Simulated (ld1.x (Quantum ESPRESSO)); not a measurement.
B (Z = 5): PAW pseudisation with LDA (PZ), non-relativistic reference atom.

ld1.x (Quantum ESPRESSO) 7.5 was run on this input:

```
&input
   title='B', zed=5., rel=0, dft='PZ', iswitch=3,
   config='[He] 2s2 2p1 3d-2',
   nld=3, rlderiv=4.70, eminld=-3.0, emaxld=5.0, deld=0.02
 /
 &inputp
   pseudotype=3, lpaw=.true., tm=.true., lloc=-2, rcloc=1.65,
   nlcc=.true., rcore=1.85,
   which_augfun='BESSEL', rmatch_augfun=1.55,
   file_pseudopw='B.UPF', file_wfcaegen='ae.wfc', file_wfcncgen='nc.wfc', file_beta='beta', file_chi='chi', file_wfcusgen='us.wfc'
 /
6
2S  1  0   2.00   0.00  1.50  1.80  0.0
2S  1  0   0.00   0.25  1.50  1.80  0.0
2P  2  1   1.00   0.00  2.80  3.75  0.0
2P  2  1   0.00   1.75  2.80  3.75  0.0
3D  3  2  -2.00  -0.20  3.95  4.35  0.0
3D  3  2  -2.00   1.75  3.95  4.35  0.0
 &test
   configts(1)='2s2 2p1'
 /
```

Command:

```bash
ld1.x < B.in > B.out
```

Resulting log (shortened: banner, matrices, multipoles, cross overlaps and the repeated all-electron block are left out):

```
Program LD1 v.7.5
     --------------------------- All-electron run ----------------------------

     B

     atomic number is  5.00
     dft =PZ   lsd =0 sic =0 latt =0  beta=0.20 tr2=1.0E-14
     Exchange-correlation= PZ
                           (   1   1   0   0   0   0   0)
     mesh =1059 r(mesh) = 101.04461 a.u. xmin = -7.00 dx = 0.01250
     1 Ry =  13.60569312 eV

     n l     nl                  e(Ry)          e(Ha)          e(eV)
     1 0     1S 1( 2.00)       -13.1278        -6.5639      -178.6127
     2 0     2S 1( 2.00)        -0.6898        -0.3449        -9.3855
     2 1     2P 1( 1.00)        -0.2736        -0.1368        -3.7223

     final scf error:  2.8E-15 reached in  32 iterations

     Etot =     -48.686382 Ry,     -24.343191 Ha,    -662.411972 eV

     Ekin =      48.320163 Ry,      24.160081 Ha,     657.429307 eV
     Encl =    -112.965417 Ry,     -56.482708 Ha,   -1536.972792 eV
     Eh   =      23.003832 Ry,      11.501916 Ha,     312.983083 eV
     Exc  =      -7.044960 Ry,      -3.522480 Ha,     -95.851570 eV

     normalization and overlap integrals

     s(1S/1S) =  1.000000  <r> =   0.3323  <r2> =    0.1501  r(max) =   0.2129
     s(2S/2S) =  1.000000  <r> =   1.9660  <r2> =    4.6732  r(max) =   1.5152
     s(2P/2P) =  1.000000  <r> =   2.2889  <r2> =    6.7995  r(max) =   1.5536

     ------------------------ End of All-electron run ------------------------

     --------------------- Generating PAW atomic setup --------------------

      Generating local potential from pseudized AE potential:
      Matching radius rcloc =   1.6500
      Enforcing V''(0)=0 (lloc=-2)

      Local pseudo, rcloc= 1.633 Estimated cut-off energy=    11.23 Ry

      Computing core charge for nlcc:

       r > 1.85 : true rho core
       r < 1.85 : rho core = a sin(br)/r    a=   0.00  b=   1.57

      Integrated core pseudo-charge :   0.00
      Wfc-us  2S rcutus= 1.805  Estimated cut-off energy=    14.14 Ry
      Wfc-us  2S rcutus= 1.805  Estimated cut-off energy=    16.70 Ry
      Wfc-us  2P rcutus= 3.727  Estimated cut-off energy=     5.85 Ry
      Wfc-us  2P rcutus= 3.727  Estimated cut-off energy=     7.53 Ry
      Wfc-us  3D rcutus= 4.330  Estimated cut-off energy=    11.65 Ry
      Wfc-us  3D rcutus= 4.330  Estimated cut-off energy=    11.71 Ry

     Required augmentation: BESSEL   radius:    1.550000
     Suggested rho cutoff for augmentation:  41.14 Ry

     Estimated PAW energy =  -10.418504 Ryd

     ------------------- End of pseudopotential generation -------------------

     Computing logarithmic derivative in   4.69657
     Computing logarithmic derivative in   4.69657
     Computing the partial wave expansion
     R is outside the sphere for l=    0 j= 0.00
     R is outside the sphere for l=    0 j= 0.00
     R is outside the sphere for l=    1 j= 0.00
     R is outside the sphere for l=    1 j= 0.00
     R is outside the sphere for l=    2 j= 0.00
     R is outside the sphere for l=    2 j= 0.00

     ---------------------- Testing the pseudopotential ----------------------

     B

     atomic number is  5.00   valence charge is  3.00
     dft = SLA  PZ   NOGX NOGC   lsd =0 sic =0 latt =0  beta=0.20 tr2=1.0E-14
     mesh =1059 r(mesh) = 101.04461 xmin = -7.00 dx = 0.01250

     n l     nl             e AE (Ry)        e PS (Ry)    De AE-PS (Ry)
     1 0     2S   1( 2.00)       -0.68982       -0.68982        0.00000
     2 1     2P   1( 1.00)       -0.27358       -0.27358       -0.00000

     eps = 6.0E-15  iter =  2

     Etot =     -48.686382 Ry,     -24.343191 Ha,    -662.411972 eV
     Etotps =   -10.418504 Ry,      -5.209252 Ha,    -141.750965 eV

     Ekin =       5.673344 Ry,       2.836672 Ha,      77.189781 eV
     Encl =     -13.032662 Ry,      -6.516331 Ha,    -177.318400 eV
     Ehrt =       3.985774 Ry,       1.992887 Ha,      54.229224 eV
     Ecxc =      -7.044960 Ry,      -3.522480 Ha,     -95.851570 eV
     (Ecc =      -0.000082 Ry,      -0.000041 Ha,      -0.001114 eV)

     ---------------------- End of pseudopotential test ----------------------
```

The ghost test of this file was not conclusive. Its overlap operator is not positive definite in a basis up to 400 Ry (lowest eigenvalue d -0.04), so the file is unfit for use: the generalised eigenproblem breaks down once the basis is large enough, and its test numbers describe a broken file.

Generation and configuration tests took about 1.7 s on one core of a shared server CPU.

Transferability test of the new file with ld1.x, input:

```
&input
   title='B', zed=5., rel=0, dft='PZ', iswitch=2,
   config='[He] 2s2 2p1 3d-2'
 /
 &test
   file_pseudo='B.UPF', nconf=10,
   configts(1)='2s2 2p1',
   configts(2)='2s2 2p0',
   configts(3)='2s1 2p0',
   configts(4)='2s2 2p0.5',
   configts(5)='2s2 2p1.3',
   configts(6)='2s0 2p3',
   configts(7)='2s1 2p2',
   configts(8)='2s1 2p1',
   configts(9)='2s2 2p1', lsdts(9)=1,
   configts(10)='2s1 2p0', lsdts(10)=1
 /
```

```bash
ld1.x < B.test.in > B.test.out
```

Pseudopotential blocks of its output, shortened (energy terms left out):

```
     ---------------------- Testing the pseudopotential ----------------------

     n l     nl             e AE (Ry)        e PS (Ry)    De AE-PS (Ry)
     1 0     2S   1( 2.00)       -0.68982       -0.68982        0.00000
     2 1     2P   1( 1.00)       -0.27358       -0.27358       -0.00000

     eps = 6.0E-15  iter =  2

     Etot =     -48.686382 Ry,     -24.343191 Ha,    -662.411972 eV
     Etotps =   -10.418504 Ry,      -5.209252 Ha,    -141.750965 eV

     ---------------------- End of pseudopotential test ----------------------

          ---------------------- Testing the pseudopotential ----------------------

     n l     nl             e AE (Ry)        e PS (Ry)    De AE-PS (Ry)
     1 0     2S   1( 2.00)       -1.42673       -1.42642       -0.00032
     2 1     2P   1( 0.00)       -0.98950       -0.98375       -0.00575  !

     eps = 1.6E-15  iter =  7

     Etot =     -48.074221 Ry,     -24.037111 Ha,    -654.083104 eV
     Etotps =    -9.808382 Ry,      -4.904191 Ha,    -133.449833 eV
     dEtot_ae =       0.612160 Ry
     dEtot_ps =       0.610122 Ry,   Delta E=       0.002039 Ry

     ---------------------- End of pseudopotential test ----------------------

          ---------------------- Testing the pseudopotential ----------------------

     n l     nl             e AE (Ry)        e PS (Ry)    De AE-PS (Ry)
     1 0     2S   1( 1.00)       -2.30279       -2.30477        0.00198
     2 1     2P   1( 0.00)       -1.87551       -1.86943       -0.00608  !

     eps = 6.6E-15  iter =  9

     Etot =     -46.214891 Ry,     -23.107446 Ha,    -628.785630 eV
     Etotps =    -7.948478 Ry,      -3.974239 Ha,    -108.144549 eV
     dEtot_ae =       2.471491 Ry
     dEtot_ps =       2.470026 Ry,   Delta E=       0.001464 Ry

     ---------------------- End of pseudopotential test ----------------------

          ---------------------- Testing the pseudopotential ----------------------

     n l     nl             e AE (Ry)        e PS (Ry)    De AE-PS (Ry)
     1 0     2S   1( 2.00)       -1.03296       -1.03308        0.00012
     2 1     2P   1( 0.50)       -0.60252       -0.60094       -0.00158

     eps = 8.8E-16  iter =  9

     Etot =     -48.470002 Ry,     -24.235001 Ha,    -659.467977 eV
     Etotps =   -10.202435 Ry,      -5.101217 Ha,    -138.811196 eV
     dEtot_ae =       0.216380 Ry
     dEtot_ps =       0.216069 Ry,   Delta E=       0.000311 Ry

     ---------------------- End of pseudopotential test ----------------------

          ---------------------- Testing the pseudopotential ----------------------

     n l     nl             e AE (Ry)        e PS (Ry)    De AE-PS (Ry)
     1 0     2S   1( 2.00)       -0.51501       -0.51473       -0.00027
     2 1     2P   1( 1.30)       -0.10998       -0.11008        0.00010

     eps = 5.1E-15  iter = 14

     Etot =     -48.743189 Ry,     -24.371595 Ha,    -663.184873 eV
     Etotps =   -10.475335 Ry,      -5.237667 Ha,    -142.524192 eV
     dEtot_ae =      -0.056807 Ry
     dEtot_ps =      -0.056831 Ry,   Delta E=       0.000024 Ry

     ---------------------- End of pseudopotential test ----------------------

          ---------------------- Testing the pseudopotential ----------------------

     n l     nl             e AE (Ry)        e PS (Ry)    De AE-PS (Ry)
     1 0     2S   1( 0.00)       -0.75241       -0.75951        0.00710  !
     2 1     2P   1( 3.00)       -0.33189       -0.33225        0.00036

     eps = 2.9E-15  iter =  8

     Etot =     -47.849361 Ry,     -23.924680 Ha,    -651.023717 eV
     Etotps =    -9.581320 Ry,      -4.790660 Ha,    -130.360503 eV
     dEtot_ae =       0.837021 Ry
     dEtot_ps =       0.837184 Ry,   Delta E=      -0.000162 Ry

     ---------------------- End of pseudopotential test ----------------------

          ---------------------- Testing the pseudopotential ----------------------

     n l     nl             e AE (Ry)        e PS (Ry)    De AE-PS (Ry)
     1 0     2S   1( 1.00)       -0.72374       -0.72298       -0.00077
     2 1     2P   1( 2.00)       -0.30517       -0.30573        0.00056

     eps = 7.3E-15  iter = 11

     Etot =     -48.268936 Ry,     -24.134468 Ha,    -656.732337 eV
     Etotps =   -10.002035 Ry,      -5.001018 Ha,    -136.084626 eV
     dEtot_ae =       0.417445 Ry
     dEtot_ps =       0.416468 Ry,   Delta E=       0.000977 Ry

     ---------------------- End of pseudopotential test ----------------------

          ---------------------- Testing the pseudopotential ----------------------

     n l     nl             e AE (Ry)        e PS (Ry)    De AE-PS (Ry)
     1 0     2S   1( 1.00)       -1.43249       -1.43228       -0.00021
     2 1     2P   1( 1.00)       -0.99522       -0.99599        0.00076

     eps = 1.8E-15  iter =  9

     Etot =     -47.636984 Ry,     -23.818492 Ha,    -648.134180 eV
     Etotps =    -9.369220 Ry,      -4.684610 Ha,    -127.474738 eV
     dEtot_ae =       1.049398 Ry
     dEtot_ps =       1.049283 Ry,   Delta E=       0.000115 Ry

     ---------------------- End of pseudopotential test ----------------------

          ---------------------- Testing the pseudopotential ----------------------

     n l     nl             e AE (Ry)        e PS (Ry)    De AE-PS (Ry)
     1 0     2S   1( 1.00)       -0.71869       -0.71868       -0.00001
     2 1     2P   1( 1.00)       -0.29965       -0.29995        0.00030
     1 0     2S   2( 1.00)       -0.64169       -0.64178        0.00008
     2 1     2P   2( 0.00)       -0.23038       -0.23021       -0.00017

     eps = 7.4E-15  iter =  9

     Etot =     -48.703658 Ry,     -24.351829 Ha,    -662.647023 eV
     Etotps =   -10.435902 Ry,      -5.217951 Ha,    -141.987681 eV
     dEtot_ae =      -0.017276 Ry
     dEtot_ps =      -0.017398 Ry,   Delta E=       0.000122 Ry

     ---------------------- End of pseudopotential test ----------------------

          ---------------------- Testing the pseudopotential ----------------------

     n l     nl             e AE (Ry)        e PS (Ry)    De AE-PS (Ry)
     1 0     2S   1( 1.00)       -2.37824       -2.38003        0.00180
     2 1     2P   1( 0.00)       -1.94653       -1.93977       -0.00676  !
     1 0     2S   2( 0.00)       -2.09104       -2.09605        0.00500  !
     2 1     2P   2( 0.00)       -1.68051       -1.67837       -0.00214

     eps = 2.7E-15  iter =  6

     Etot =     -46.268406 Ry,     -23.134203 Ha,    -629.513727 eV
     Etotps =    -8.001766 Ry,      -4.000883 Ha,    -108.869574 eV
     dEtot_ae =       2.417976 Ry
     dEtot_ps =       2.416738 Ry,   Delta E=       0.001239 Ry

     ---------------------- End of pseudopotential test ----------------------
```
